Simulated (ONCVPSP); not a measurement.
# Building the ONCV potential for niobium (PBE, scalar-relativistic).

The input file (ONCVPSP 4.0.1):

```
# ATOM AND REFERENCE CONFIGURATION
# atsym  z   nc   nv     iexc    psfile
  Nb 41.00    8    2        4      upf
#
#   n    l    f
    1    0    2.00
    2    0    2.00
    2    1    6.00
    3    0    2.00
    3    1    6.00
    3    2   10.00
    4    0    2.00
    4    1    6.00
    4    2    4.00
    5    0    1.00
#
# PSEUDOPOTENTIAL AND OPTIMIZATION
# lmax
    3
#
#   l,   rc,      ep,       ncon, nbas, qcut
    0    2.95    0.00    4    8    2.20
    1    2.05    0.09    4    8    3.70
    2    2.05    0.00    3    8    7.90
    3    2.85    0.43    4    8    3.80
#
# LOCAL POTENTIAL
# lloc, lpopt,  rc(5),   dvloc0
    1    5    2.05    0.00
#
# VANDERBILT-KLEINMAN-BYLANDER PROJECTORs
# l, nproj, debl
    0    2    2.80
    1    0    1.40
    2    3    2.70
    3    2    1.90
#
# MODEL CORE CHARGE
# icmod, fcfact, rcfact
    3    5.00    1.55
#
# LOG DERIVATIVE ANALYSIS
# epsh1, epsh2, depsh
   -2.00    5.00    0.02
#
# OUTPUT GRID
# rlmax, drl
    6.00    0.01
#
# TEST CONFIGURATIONS
# ncnf
    4
# nvcnf
#   n    l    f
    2
    4    2    4.00
    5    0    0.00
#
    2
    4    2    3.00
    5    0    0.00
#
    2
    4    2    2.00
    5    0    0.00
#
    2
    4    2    4.00
    5    0    0.50
#
```

Command:

```bash
oncvpsp.x < Nb.dat > Nb.out
```

Output (shortened: citation, most of the input echo, consistency checks and plot data are left out):

```
[... start of the log left out ...]
    Energy error per electron        Cutoff
         Ha          eV             Ha
         0.01000     0.27211        1.29
         0.00100     0.02721        2.43
         0.00010     0.00272        8.52
         0.00001     0.00027       18.29

Calculating optimized projector #   2

 for l=   0

    Fraction of norm inside rc  0.170310
    Optimizing pswf for qcut=   2.21 a_B^-1,  ecut=   2.43 Ha
    Residual kinetic energy error=  3.34D-01 Ha

    Energy error per electron        Cutoff
         Ha          eV             Ha
         0.01000     0.27211       14.12
         0.00100     0.02721       25.32
         0.00010     0.00272       29.19
         0.00001     0.00027       38.02

   Wellstate for l =  1  n =  5
     eigenvalue =   0.0900
     asymptotic potential =   0.5900
     half-point radius =  5.3361

Calculating optimized projector #   1

 for l=   1

    Fraction of norm inside rc  0.071074
    Optimizing pswf for qcut=   3.71 a_B^-1,  ecut=   6.87 Ha
    Residual kinetic energy error=  4.17D-01 Ha
 ERROR pspot:  first pseudo wave function has node,          program will stop
 ERROR pspot: try changing psp parameters for this l
```

The run stopped because the optimised pseudo-wave of the first projector has a node, so the radial equation cannot be inverted for a potential.

The run took about 1 s on one core of a shared server CPU.
